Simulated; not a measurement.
The numbers below are computed, except where a source is named.
Fm I, configuration [Rn] 5f12 7s2. Level of theory: scalar-relativistic Kohn-Sham, PBE, spin-unpolarised, spherical densities, point nucleus (a radial shooting solver on a logarithmic mesh with Libxc functionals).

Normalised radial functions P(r) = r R(r), r in bohr:

```
   r/bohr * 7s (the largest magnitude, 0.563, reaches the edge; | marks zero)
0.0009565                             |*
 0.001546                             |*
 0.002498                             | *
  0.00407                             | *
 0.006577                             | *
  0.01063                             |*
  0.01731                            *|
  0.02798                          *  |
  0.04558                           * |
  0.07367                             |  *
    0.119                             |  *
   0.1939                        *    |
   0.3134                             *
   0.5065                             |      *
   0.8251                    *        |
    1.333                       *     |
    2.172                             |                  *
    3.511                             |                          *
    5.673                             |              *
    9.242                             |  *
```

7s: eigenvalue -4.047 eV, 6 radial nodes at r = 0.0131, 0.0550, 0.142, 0.308, 0.645, 1.50 bohr, <r> = 3.85 bohr, 90 % of the charge inside 5.74 bohr.

Cost: the calculation behind this needed 0.23 s on one thread (processor not recorded).
